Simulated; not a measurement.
Kinetic energies: the exact non-interacting value of the Kohn-Sham orbitals and orbital-free approximations, as 100 (|E| - |E exact|)/|E exact|, negative where the magnitude is too small. Species: Zn2+ [Ar] 3d10; Be2+ [He]; Am+ [Rn] 5f7 7s1. Method: non-relativistic Kohn-Sham, exchange-only B88, spin-polarised, spherical densities, point nucleus; computed with a radial shooting solver on a logarithmic mesh with Libxc functionals. Every spin shell is full or empty, so the densities are truly spherical. Functionals are evaluated on that one density, not self-consistently.

[
 {"functional": "exact (hartree)", "Zn2+": "1777.15", "Be2+": "13.6008", "Am+": "27696.0"},
 {"functional": "Thomas-Fermi", "Zn2+": "-6.36", "Be2+": "-9.46", "Am+": "-4.35"},
 {"functional": "von Weizsacker", "Zn2+": "-50.63", "Be2+": "0.00", "Am+": "-66.59"},
 {"functional": "TF + vW", "Zn2+": "+43.01", "Be2+": "+90.54", "Am+": "+29.06"},
 {"functional": "TF + vW/5", "Zn2+": "+3.51", "Be2+": "+10.54", "Am+": "+2.33"},
 {"functional": "LC94", "Zn2+": "-0.12", "Be2+": "+1.23", "Am+": "+0.04"},
 {"functional": "APBEK", "Zn2+": "-0.03", "Be2+": "+1.12", "Am+": "+0.06"},
 {"functional": "revAPBEK", "Zn2+": "+0.21", "Be2+": "+2.00", "Am+": "+0.19"},
 {"functional": "Perdew 92", "Zn2+": "-0.86", "Be2+": "+1.67", "Am+": "-0.63"},
 {"functional": "Thakkar", "Zn2+": "-0.56", "Be2+": "+1.48", "Am+": "-0.81"},
 {"functional": "Pearson", "Zn2+": "-1.31", "Be2+": "-3.28", "Am+": "-0.77"},
 {"functional": "PG1", "Zn2+": "+18.51", "Be2+": "+53.61", "Am+": "+11.62"},
 {"functional": "Ernzerhof", "Zn2+": "-0.48", "Be2+": "+5.27", "Am+": "-0.45"}
]

Time and hardware: 3 timed runs behind this took 0.11 to 0.47 s of wall time each, on one thread (processor not recorded).
